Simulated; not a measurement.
Program: an electronic-structure code.

The input (input.yaml):

```yaml
crystal:
  periodic: [false, false, false]
  atoms:
    - { symbol: B, position_ang: [1.499205, -2.983959, 0.683743] }
    - { symbol: Al, position_ang: [0.028147, -1.479113, 0.418294] }
    - { symbol: C, position_ang: [0.576434, 0.104485, -0.670734] }
    - { symbol: Si, position_ang: [-0.536178, 1.013665, -1.861383] }
    - { symbol: S, position_ang: [0.808246, 0.756053, 1.056387] }
    - { symbol: C, position_ang: [-0.743305, 1.647839, 1.39667] }
    - { symbol: H, position_ang: [1.350842, -4.132297, 0.355801] }
    - { symbol: H, position_ang: [2.590147, -2.739995, 1.131098] }
    - { symbol: H, position_ang: [-1.518415, -1.474114, 0.827712] }
    - { symbol: H, position_ang: [1.589612, 0.036933, -1.085143] }
    - { symbol: H, position_ang: [-0.422374, 0.309254, -3.169228] }
    - { symbol: H, position_ang: [-0.162262, 2.447381, -2.0703] }
    - { symbol: H, position_ang: [-1.959099, 0.984039, -1.424866] }
    - { symbol: H, position_ang: [-0.728514, 1.898892, 2.461527] }
    - { symbol: H, position_ang: [-0.783427, 2.569926, 0.808407] }
    - { symbol: H, position_ang: [-1.611958, 1.018311, 1.186217] }
basis:
  gaussian: { orbitals: "6-31G*" }
hamiltonian:
  xc: r2scan
  dispersion: d4
neb:
  order_check: false
  images: 9
  f_tol: 0.03
  max_iterations: 8
  initial_path: linear
  final_atoms:
    - { symbol: B, position_ang: [1.39262013, -3.02920226, 0.7419753] }
    - { symbol: Al, position_ang: [0.00098758, -1.44793339, 0.49326055] }
    - { symbol: C, position_ang: [0.54276307, 0.0485069, -0.71384545] }
    - { symbol: Si, position_ang: [-0.62250795, 0.9352548, -1.87028192] }
    - { symbol: S, position_ang: [0.9227642, 0.77731818, 0.95547023] }
    - { symbol: C, position_ang: [-0.55608818, 1.76625021, 1.34713886] }
    - { symbol: H, position_ang: [1.16328334, -4.16774025, 0.42250011] }
    - { symbol: H, position_ang: [2.49831481, -2.85948181, 1.18720321] }
    - { symbol: H, position_ang: [-1.51359517, -1.34432422, 0.99971073] }
    - { symbol: H, position_ang: [1.51896925, -0.08425259, -1.19537522] }
    - { symbol: H, position_ang: [-0.21907193, 2.34100808, -2.18675825] }
    - { symbol: H, position_ang: [-2.00937836, 0.98084387, -1.33147858] }
    - { symbol: H, position_ang: [-0.62853258, 0.15724619, -3.14077433] }
    - { symbol: H, position_ang: [-0.44663186, 2.08729489, 2.38752346] }
    - { symbol: H, position_ang: [-0.60085976, 2.64802967, 0.70041594] }
    - { symbol: H, position_ang: [-1.46593559, 1.16848172, 1.24751735] }
  relax_end_points: true
```

Run as:

```bash
$ dft run input.yaml --threads 2 --pin off --max-ram 3072MiB --backend cpu --events-out ev --progress --plain --runs-dir out
```

Problem. Does this input run?

Solution. The program refused the input.

```
Error: invalid value for `basis.gaussian`: such a run doesn't read neb.relax_end_points; remove what it names
```

Run time: the r2SCAN-D4/6-31G* path search behind this (16 atoms in its input) lasted 0.03 s of wall time on 2 threads of Arm Neoverse V1. The host was shared, so the time is rough. The program was a development build.
